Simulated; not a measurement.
Ho4+, 63 electrons, occupied as [Xe] 4f9.

Calculated with a radial shooting solver on a logarithmic mesh with Libxc functionals: scalar-relativistic Kohn-Sham, PBE, spin-polarised, spherical densities, point nucleus; open shells are filled with parallel spins first (spin-orbit coupling, left out, can overturn this in heavy ions).

Energy parts (eV):
| part | energy |
|---|---|
| total | -343224.38 |
| kinetic | 371254.73 |
| electron-nucleus | -837818.69 |
| Hartree | 130647.62 |
| exchange-correlation | -7308.03 |

Orbitals (lengths in bohr, moments of r in powers of bohr; r(90%) holds 90 % of the orbital's charge):
| orbital | occ. | eigenvalue (eV) | <r> | r(90%) |
|---|---|---|---|---|
| 1s up | 1 | -55554.37 | 0.02074 | 0.0376 |
| 1s down | 1 | -55554.37 | 0.02074 | 0.0376 |
| 2s up | 1 | -9337.857 | 0.08809 | 0.136 |
| 2s down | 1 | -9337.804 | 0.08809 | 0.136 |
| 2p up | 3 | -8277.831 | 0.07807 | 0.127 |
| 2p down | 3 | -8277.794 | 0.07807 | 0.127 |
| 3s up | 1 | -2130.447 | 0.2299 | 0.337 |
| 3s down | 1 | -2128.172 | 0.2298 | 0.337 |
| 3p up | 3 | -1806.597 | 0.2290 | 0.343 |
| 3p down | 3 | -1804.328 | 0.2288 | 0.342 |
| 3d up | 5 | -1395.651 | 0.2080 | 0.324 |
| 3d down | 5 | -1393.920 | 0.2078 | 0.323 |
| 4s up | 1 | -466.9860 | 0.5176 | 0.743 |
| 4s down | 1 | -462.1397 | 0.5177 | 0.743 |
| 4p up | 3 | -360.0931 | 0.5481 | 0.797 |
| 4p down | 3 | -355.3243 | 0.5484 | 0.797 |
| 4d up | 5 | -215.7073 | 0.5915 | 0.887 |
| 4d down | 5 | -211.0275 | 0.5925 | 0.889 |
| 4f up | 7 | -57.4309 | 0.7375 | 1.23 |
| 4f down | 2 | -53.1493 | 0.7549 | 1.27 |
| 5s up | 1 | -98.2002 | 1.219 | 1.74 |
| 5s down | 1 | -96.0324 | 1.231 | 1.76 |
| 5p up | 3 | -71.1244 | 1.395 | 2.02 |
| 5p down | 3 | -69.5403 | 1.413 | 2.05 |
| 5d up | 0 | -38.3301 | 1.876 | 2.79 |
| 5d down | 0 | -37.5744 | 1.908 | 2.83 |
| 6s up | 0 | -33.3401 | 2.731 | 3.84 |
| 6s down | 0 | -32.9737 | 2.756 | 3.87 |

The highest occupied level is 4f down at -53.149 eV. The density falls to 0.001 e/bohr^3 at r = 3.01 bohr. Summed over all electrons, <r^2> = 30.71 bohr^2, which gives a Langevin (diamagnetic) susceptibility term of -24.3 x 10^-6 cm^3/mol. Spin moment in Bohr magnetons: 5.

The run behind this took 0.28 s (wall time) on one thread (processor not recorded).
